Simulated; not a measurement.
Species: Cf0.5+. Configuration: [Rn] 5f10.5 7s1 (fractional occupations, a model configuration).

All-electron calculation, scalar-relativistic Kohn-Sham, PBEsol, spin-unpolarised, spherical densities, finite nucleus; Fermi nuclear charge, rms radius 5.84 fm (estimated from 0.836 A^(1/3) + 0.57 fm). Program: a radial shooting solver on a logarithmic mesh with Libxc functionals.

Energy parts (eV):
total: -895395.06
kinetic: 1082188.77
electron-nucleus: -2293767.01
Hartree: 330396.41
exchange-correlation: -14213.24

Orbitals (lengths in bohr, moments of r in powers of bohr; r(max) is where P^2 peaks):
1s: occ. 2; eigenvalue (eV) -135444.2; <r^4> 1.390e-07; r(max) 0.007215
2s: occ. 2; eigenvalue (eV) -25960.19; <r^4> 0.00001842; r(max) 0.04371
2p: occ. 6; eigenvalue (eV) -21065.34; <r^4> 0.00001795; r(max) 0.03807
3s: occ. 2; eigenvalue (eV) -6685.154; <r^4> 0.0006477; r(max) 0.1243
3p: occ. 6; eigenvalue (eV) -5345.920; <r^4> 0.0008126; r(max) 0.1286
3d: occ. 10; eigenvalue (eV) -4292.517; <r^4> 0.0006332; r(max) 0.1055
4s: occ. 2; eigenvalue (eV) -1763.704; <r^4> 0.01267; r(max) 0.2758
4p: occ. 6; eigenvalue (eV) -1327.235; <r^4> 0.01819; r(max) 0.2979
4d: occ. 10; eigenvalue (eV) -926.2960; <r^4> 0.02242; r(max) 0.3004
4f: occ. 14; eigenvalue (eV) -515.5404; <r^4> 0.02336; r(max) 0.2576
5s: occ. 2; eigenvalue (eV) -401.6279; <r^4> 0.2105; r(max) 0.5634
5p: occ. 6; eigenvalue (eV) -262.4682; <r^4> 0.3551; r(max) 0.6295
5d: occ. 10; eigenvalue (eV) -126.7962; <r^4> 0.6978; r(max) 0.7039
6s: occ. 2; eigenvalue (eV) -57.0909; <r^4> 5.341; r(max) 1.189
6p: occ. 6; eigenvalue (eV) -25.5496; <r^4> 15.71; r(max) 1.452
7s: occ. 1; eigenvalue (eV) -5.9349; <r^4> 446.1; r(max) 3.264
5f: occ. 10.5; eigenvalue (eV) -4.9131; <r^4> 11.46; r(max) 0.8741

The highest occupied level is 5f at -4.913 eV. Summed over all electrons, <r^2> = 75.20 bohr^2, which gives a Langevin (diamagnetic) susceptibility term of -59.6 x 10^-6 cm^3/mol. The electron density at the nucleus is 1.147e+07 e/bohr^3 (large components only).

Time and hardware: the run behind this took 0.2 s on one thread (processor not recorded).
